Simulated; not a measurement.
All-electron atom: Tb2+ in [Xe] 4f9.

All-electron calculation, Dirac Kohn-Sham, PBEsol, spin-unpolarised, spherical densities, finite nucleus; open shells fill j = l - 1/2 first; Fermi nuclear charge, rms radius 5.06 fm. Program: a radial shooting solver on a logarithmic mesh with Libxc functionals.

Energy parts (eV):
| part | energy |
|---|---|
| total | -318738.48 |
| kinetic | 348508.14 |
| electron-nucleus | -783868.05 |
| Hartree | 123505.32 |
| exchange-correlation | -6883.89 |

Orbitals (lengths in bohr, moments of r in powers of bohr):
orbital  occ.  eigenvalue (eV)   <1/r>  small-component weight
1s1/2       2        -51787.72   73.07                5.87e-02
2s1/2       2        -8592.072   17.47                1.30e-02
2p1/2       2        -8167.323   17.45                1.31e-02
2p3/2       4        -7421.209   15.35                1.21e-02
3s1/2       2        -1915.759   6.374                4.14e-03
3p1/2       2        -1730.805   6.291                4.08e-03
3p3/2       4        -1576.808   5.758                3.80e-03
3d3/2       4        -1257.617   5.639                3.69e-03
3d5/2       6        -1224.004   5.507                3.61e-03
4s1/2       2        -390.0086   2.664                1.32e-03
4p1/2       2        -317.5476   2.557                1.24e-03
4p3/2       4        -283.2199   2.374                1.14e-03
4d3/2       4        -163.8125   2.153                9.70e-04
4d5/2       6        -157.6159   2.107                9.43e-04
4f5/2       6         -17.1375   1.522                5.37e-04
4f7/2       3         -16.3516   1.499                5.25e-04
5s1/2       2         -61.3070   1.004                2.70e-04
5p1/2       2         -41.8004  0.8820                2.12e-04
5p3/2       4         -37.3702  0.8181                1.87e-04

The highest occupied level is 4f7/2 at -16.352 eV. Summed over all electrons, <r^2> = 38.84 bohr^2, which gives a Langevin (diamagnetic) susceptibility term of -30.8 x 10^-6 cm^3/mol. The density falls to 0.001 e/bohr^3 at r = 3.42 bohr. For comparison, the ionisation energy in NIST's Atomic Spectra Database is 21.82 eV (semi-empirical). In exact Kohn-Sham theory the highest level is minus the ionisation energy, but local and semilocal functionals leave it too shallow, through self-interaction and a potential that decays too fast; potentials with the right tail come closer. The electron density at the nucleus is 6.857e+05 e/bohr^3.

Beside tabulated values, note that spin-unpolarised runs miss the spin-polarisation part of the exchange energy of open shells.

Timing: the run behind this took 0.17 s on one thread (processor not recorded).
